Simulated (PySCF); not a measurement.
# Frontier levels across methods

CH₆GeOSi.
Geometry (PBE0-D3(BJ)/def2-SVP, Å), atoms numbered from 1 in this order:
```xyz
10
CH6GeOSi angstrom
C     -0.237    1.240   -0.133
O      1.141    0.881   -0.191
Ge     1.208   -0.929    0.018
Si    -1.119   -0.458    0.132
H     -0.552    1.743   -1.066
H     -0.424    1.950    0.694
H      2.023   -1.294    1.277
H      1.855   -1.592   -1.216
H     -2.013   -0.924   -0.972
H     -1.823   -0.642    1.438
```

Basis pcSseg-2 throughout (PySCF), one geometry. Isolated species at its PBE0-D3(BJ)/def2-SVP geometry, gas phase. The calculation is non-relativistic, for germanium too.

Task: How do the orbital energies, the gap and the dipole change with the method?

Result: 
| method | kind | HOMO (eV) | LUMO (eV) | gap (eV) | μ (D) | SCF cycles |
| --- | --- | --- | --- | --- | --- | --- |
| BLYP | GGA | -5.99 | -1.31 | 4.67 | 1.62 | 14 |
| OPBE | GGA | -6.08 | -1.24 | 4.84 | 1.39 | 14 |
| PBE | GGA | -6.09 | -1.43 | 4.67 | 1.51 | 14 |
| B97-D | GGA | -6.11 | -1.31 | 4.80 | 1.59 | 14 |
| LDA | LDA | -6.18 | -1.66 | 4.53 | 1.60 | 14 |
| BP86 | GGA | -6.20 | -1.47 | 4.73 | 1.55 | 14 |
| KT2 | GGA | -6.24 | -1.54 | 4.70 | 1.53 | 14 |
| KT3 | GGA | -6.25 | -1.44 | 4.82 | 1.52 | 14 |
| B97-2 | global hybrid | -7.33 | -0.60 | 6.73 | 1.69 | 12 |
| B3LYP | global hybrid | -7.35 | -0.82 | 6.53 | 1.77 | 13 |
| PBE0 | global hybrid | -7.60 | -0.60 | 7.00 | 1.69 | 12 |
| mPW1PW91 | global hybrid | -7.63 | -0.61 | 7.03 | 1.70 | 12 |
| BHandHLYP | global hybrid | -8.79 | 0.23 | 9.01 | 1.96 | 11 |
| CAM-B3LYP | range-separated hybrid | -8.98 | 0.34 | 9.32 | 1.91 | 12 |
| wB97X-D | range-separated hybrid | -9.47 | 1.11 | 10.57 | 1.79 | 12 |
| HF | Hartree–Fock | -10.30 | 2.25 | 12.55 | 2.10 | 11 |
| LC-wPBE | range-separated hybrid | -10.30 | 1.47 | 11.76 | 1.88 | 13 |

The HOMO spans 4.31 eV, from BLYP down to LC-wPBE, and the gap runs from 4.53 eV (LDA) to 12.55 eV (HF). Over the methods BLYP (0 %), OPBE (0 %), PBE (0 %), B97-D (0 %), LDA (0 %), BP86 (0 %), KT2 (0 %), KT3 (0 %), B97-2 (21 %), B3LYP (20 %), PBE0 (25 %), mPW1PW91 (25 %), BHandHLYP (50 %), HF (100 %), a straight line through the gap against the share of exact exchange rises by 0.80 eV for each 10 % (correlation coefficient 0.997). The dipole ranges from 1.39 D (OPBE) to 2.10 D (HF). This basis has no diffuse functions.

Timing: 17 timed runs behind this (inputs of 10 atoms) took 21 to 58 s of wall time each (median 43 s), on one thread of Arm Neoverse V1. For example: HF/pcSseg-2 NMR shielding, 21 s; B97-2/pcSseg-2 NMR shielding, 34 s; LDA/pcSseg-2 NMR shielding, 38 s; KT3/pcSseg-2 NMR shielding, 43 s; BLYP/pcSseg-2 NMR shielding, 44 s; LC-wPBE/pcSseg-2 NMR shielding, 58 s. The times give a sense of scale, and aren't a controlled comparison. The hosts were shared, so the times are rough.
